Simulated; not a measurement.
Reactions of `C[CH2][GaH][NH2]`.

Program: an electronic-structure code. Geometries: PBE0-D4/def2-TZVP. ΔE: electronic, gas phase. CCSD(T)/CBS adds triple-zeta CCSD(T) − MP2 to the extrapolated MP2 energy (def2 sets, frozen cores). This one scheme is used for every species, atoms too. Double bonds are as drawn, so ΔE can hold a change between cis and trans. Functionals use def2-TZVPP. No spin–orbit coupling; open shells (•) take unrestricted orbitals. Spin–orbit coupling would lower the free atoms: a little for Cl. For Br, Ga outer-core shells are correlated without core-valence functions, so the limit isn't a true one: a few kJ/mol of doubt a bond, and 10 to 20 or more in all where bonds break to atoms. Scalar relativity is left out up to krypton. Each species was taken in one conformer, which may not be the lowest.

| reaction | HF/CBS(def2) (kJ/mol) | ωB97M-V (kJ/mol) | CCSD/CBS(def2) (kJ/mol) | CCSD(T)/CBS(def2) (kJ/mol) |
| --- | --- | --- | --- | --- |
| `C[CH2][GaH][NH2]` + `[OH]`• → `C[CH2][Ga][NH2]`• + H₂O | -91 | -160 | -154 | -161 |
| `C[CH2][GaH][NH2]` + `O[SiH2]O` → `[NH2][GaH][O][SiH2]O` + ethane | -123 | -102 | -100 | -99 |
| `C[CH2][GaH][NH2]` + `F/C=C/Br` → `C/C(F)=C/Br` + `[CH3][GaH][NH2]` | -46 | -45 | -42 | -42 |
| `C[CH2][GaH][NH2]` + H₂O → `[NH2][GaH][OH]` + ethane | -102 | -79 | -75 | -73 |
| `C[CH2][GaH][NH2]` + NH₃ → `[NH2][GaH][NH2]` + ethane | -75 | -55 | -57 | -54 |
| `C[CH2][GaH][NH2]` + CH₄ → `C[CH2][GaH][CH3]` + NH₃ | 75 | 69 | 71 | 71 |
| `C[CH2][GaH][NH2]` → `[CH2]` (triplet) + `[CH3][GaH][NH2]` | 272 | 423 | 412 | 423 |
| `C[CH2][GaH][NH2]` + Cl• → `C[CH2][Ga][NH2]`• + HCl | -47 | -90 | -76 | -82 |
| `C[CH2][GaH][NH2]` + H–F → `[NH2][GaH][CH2]F` + CH₄ | 34 | 47 | 60 | 62 |
| `C[CH2][GaH][NH2]` + HBr → `[NH2][GaH][Br]` + ethane | -188 | -158 | -156 | -153 |

Largest T1 diagnostic: 0.014, for `C[CH2][Ga][NH2]`•.

Wall-clock times of runs on species here (2 to 13 atoms): PBE0-D4/def2-TZVPP single point (21 runs), 0.15 to 8 s each on 2 to 4 threads; wB97M-V/def2-TZVPP single point (21 runs), 0.55 to 23 s each on 2 to 4 threads; PBE0-D4/def2-TZVP relaxation (21 runs), 0.65 to 69 s each on 2 to 4 threads, plus one NVIDIA H100 GPU for one of the runs; PBE0-D4/def2-TZVP vibrational analysis (17 runs), 0.8 s to 2.8 min each on 2 to 4 threads. They ran on various AMD EPYC and Arm Neoverse processors (where recorded). Some hosts and some GPUs were shared, so the times are rough. The program was a development build.
